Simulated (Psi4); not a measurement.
F₃In, charge -1, doublet, at a GFN2-xTB geometry (such geometries of metal compounds can be far from the true shape) (a state made from the parent by changing its charge; the spin is typed, not shown lowest) (all electrons, no relativity) (a gas-phase anion, which may not be bound at this level).

Here is a job for Psi4.
```
memory 2 GB

molecule mol {
-1 2
In   -0.000000    0.000000   -0.000000
F    -1.950035   -1.186068    0.034914
F     0.017638    2.144580   -0.781715
F     1.932396   -0.958511    0.746802
}

set {
  basis 3-21g
  reference uks
  scf_type pk
}

energy('bhhlyp')
print_variables()
```

**Question.** What is the computed number of basis functions (BHHLYP/3-21G run with Psi4)?

**Answer.** 60

**Question.** What is the computed total energy (BHHLYP/3-21G)?

**Answer.** -6015.4061 Eh

**Question.** Estimate the <S^2> that BHHLYP/3-21G returns for this input.

**Answer.** 0.770

**Question.** Predict the nuclear repulsion energy from BHHLYP/3-21G.

**Answer.** 339.2259 Eh

A gas-phase anion may not be bound at this level; its values then depend on the basis.

These values belong to the state on which the SCF converged, which isn't shown to be the lowest.
